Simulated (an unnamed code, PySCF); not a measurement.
CF₃, SMILES F[C-](F)F, charge -1.

The structure is a stationary point at ωB97X-D3(BJ)/def2-SVPD.

Estimates of the vertical detachment energy (IE) of the anion in eV. Rows of orbital energies are one-electron estimates, which approximate functionals can put far too low.

```
level                                                                  IE
------------------------------------------------------------------  -----
−ε(HOMO), −ε(LUMO), B3LYP/def2-TZVPD (PySCF)                         0.19
−ε(HOMO), −ε(LUMO), PBE/def2-TZVPD (PySCF)                          -0.99
ΔSCF, CAM-B3LYP/def2-SVPD (unnamed code), final states of multiplicity 2   3.12
ΔSCF, PBE/def2-SVPD (unnamed code), final states of multiplicity 2         2.74
```

### Question
What vertical singlet–triplet gap does ΔSCF give with CAM-B3LYP/def2-SVPD (unnamed code) and with PBE/def2-SVPD (unnamed code)? (Estimate from the structure and the level; the computed values follow.)

### Answer
5.56 and 4.96 eV (triplet above singlet where positive).
